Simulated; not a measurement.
Trial structure: CH2Si, drawn as C#[SiH].

```xyz
4

C     -0.8583     0.1834    -0.0054
Si     0.6568    -0.1403     0.0041
H     -1.8934     0.4045    -0.0119
H      2.0949    -0.4475     0.0132
```
Charge 0, spin multiplicity 1.

Level of theory: PBE-D3(BJ)/def2-TZVP, restricted.

After 4 energy evaluations the energy has fallen by 1.68 kcal/mol and the intended bonds are there. The end point (C∞v): saddle of order 2, 459i, 459i cm⁻¹. The lowest imaginary mode moves mainly H4, H3. The symmetry of the start probably held the run here.
Followed downhill from there, the structure relaxes by a further 6.64 kcal/mol and now the bonds are those of the previous point (now against before: C–Si 1.65 against 1.60 Å; sorted bond angles differing by up to 58°). The end point (Cs): minimum.

Final geometry:
```xyz
4

C     -0.7644     0.2540    -0.1021
Si     0.6604    -0.4555     0.3420
H     -1.8381     0.3908    -0.0096
H      1.9586    -0.1149    -0.3140
```

Another start of this set ends 37.4 kcal/mol lower at this level (bonds 2 C–H, 1 C–Si; C2v). Bonds are judged by distance (1.2 times the sum of covalent radii, 1.32 for bridging hydrogen, 1.5 where pieces are held stiffly; atoms across a flat four-ring of two O, N, S or halogen bridges, and doubly bridged s-block atoms, are not joined).
